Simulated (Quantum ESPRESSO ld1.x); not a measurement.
Results of a calculation; reference values are marked as such.
Species: Fm XIX. Configuration: [Hg] 6p2 (not the ground configuration). Level of theory: scalar-relativistic Kohn-Sham, LDA (Slater exchange, VWN5 correlation), spin-polarised, spherical densities, point nucleus; open shells are filled with parallel spins first (ld1.x of Quantum ESPRESSO 7.5).

Normalised radial functions P(r) = r R(r), r in bohr:

r         6s down    5f up    6p up
0.001343   0.1377   0.0000   0.0075
0.002052   0.1663   0.0000   0.0145
0.00311    0.1886   0.0000   0.0273
0.004752   0.1924   0.0000   0.0510
0.007261   0.1562   0.0001   0.0917
0.0111     0.0570   0.0005   0.1543
0.01682   -0.1025   0.0020   0.2287
0.0257    -0.2596   0.0084   0.2726
0.03927   -0.2395   0.0322   0.1865
0.05954    0.0781   0.1053  -0.0920
0.09098    0.3955   0.2878  -0.3644
0.139      0.0334   0.5820  -0.1121
0.2124    -0.5439   0.7275   0.4754
0.322      0.1263   0.2585   0.1135
0.4921     0.7250  -0.7626  -0.7200
0.7519    -0.6335  -1.2719   0.1671
1.14      -1.1727  -0.7577   1.1757
1.742     -0.3154  -0.1464   0.5068
2.661     -0.0125  -0.0054   0.0336

6s down: eigenvalue -384.21 eV, 5 radial nodes at r = 0.0131, 0.0550, 0.142, 0.308, 0.640 bohr, <r> = 1.03 bohr, 90 % of the charge inside 1.42 bohr. 5f up (empty): eigenvalue -360.02 eV, 1 radial node at r = 0.362 bohr, <r> = 0.798 bohr, 90 % of the charge inside 1.17 bohr. 6p up: eigenvalue -328.23 eV, 4 radial nodes at r = 0.0531, 0.150, 0.338, 0.718 bohr, <r> = 1.16 bohr, 90 % of the charge inside 1.60 bohr.

Timing: the run behind this took 0.97 s on one thread of Intel Xeon at 2.6 GHz. The host was shared with other jobs, which can slow a run.
